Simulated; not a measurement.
Computed order of ionisation of polonium. At each step one electron was removed from each of the four highest sub-shells of the ion before, moves of one valence electron (up to charge 6) and mostly the configuration listed by NIST too were tried, and the lowest configuration was kept. Code: a radial shooting solver on a logarithmic mesh with Libxc functionals. Model: non-relativistic Kohn-Sham, PBE, spin-polarised, spherical densities, point nucleus. Open shells are filled with parallel spins first.

species,lowest configuration found,NIST configuration,margin to the next tried (eV),IE (eV),NIST IE (eV),kind
Po,[Hg] 6p4,same,7.469,8.330,8.418,exp.
Po+,[Hg] 6p3,same,8.005,17.654,19,semi-emp.
Po2+,[Hg] 6p2,same,6.216,25.766,27,semi-emp.
Po3+,[Hg] 6p1,same,7.277,34.235,36,theory
Po4+,[Hg],same,8.579,53.103,57,theory
Po5+,[Xe] 4f14 5d10 6s1,same,10.172,64.477,69,theory
Po6+,[Xe] 4f14 5d10,same,33.858,112.07,108,theory
Po7+,[Xe] 4f14 5d9,same,63.687,130.73,125,theory
Po8+,[Xe] 4f14 5d8,same,64.670,149.92,146,theory
Po9+,[Xe] 4f14 5d7,same,65.661,169.58,166,theory
Po10+,[Xe] 4f14 5d6,same,66.655,189.64,186,theory
Po11+,[Xe] 4f14 5d5,same,67.652,216.08,209,theory
Po12+,[Xe] 4f14 5d4,same,62.606,237.66,235,theory
Po13+,[Xe] 4f14 5d3,same,64.456,259.62,257,theory

Reference values: NIST Atomic Spectra Database (exp. = measured, semi-emp. = semi-empirical, theory = theoretical value adopted there). Relativity is left out here, which matters for elements this heavy. Open shells are spherical and high-spin; term and fine-structure splittings are not resolved.

Time and hardware: 15 timed runs behind this needed 0.15 to 2.6 s of wall time each (median 0.16 s), on one thread (processor not recorded).
